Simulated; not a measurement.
Q: Predict a relaxed structure of GaEt3 (C₆H₁₅Ga), charge 0, singlet, at PBE-D4/def2-SVP.

A: 
```xyz
22

C    -0.809    0.013    1.409
C    -0.411   -1.217    2.240
C     0.326   -1.406   -1.516
C    -0.926   -2.292   -1.569
C     1.033    1.927   -0.851
C     0.871    3.087    0.137
Ga    0.181    0.197   -0.323
H    -1.891   -0.041    1.148
H    -0.692    0.946    2.001
H    -1.016   -1.316    3.168
H    -0.537   -2.163    1.672
H     0.653   -1.177    2.559
H     1.194   -1.994   -1.134
H     0.625   -1.076   -2.534
H    -0.780   -3.198   -2.197
H    -1.229   -2.645   -0.560
H    -1.801   -1.752   -1.989
H     0.627    2.195   -1.853
H     2.110    1.710   -1.040
H     1.371    4.018   -0.210
H    -0.197    3.340    0.306
H     1.298    2.845    1.134
```
 This is one stationary point.

Another isomer (singlet) lies 0.38 eV lower at PBE0-D4/def2-TZVP; other spin states weren't run for this one.

Time and hardware: a run of the PBE-D4/def2-SVP relaxation behind this (22 atoms in its input) needed 65 s of wall time on 4 threads of Arm Neoverse V2. The host was shared, and the program was a development build.
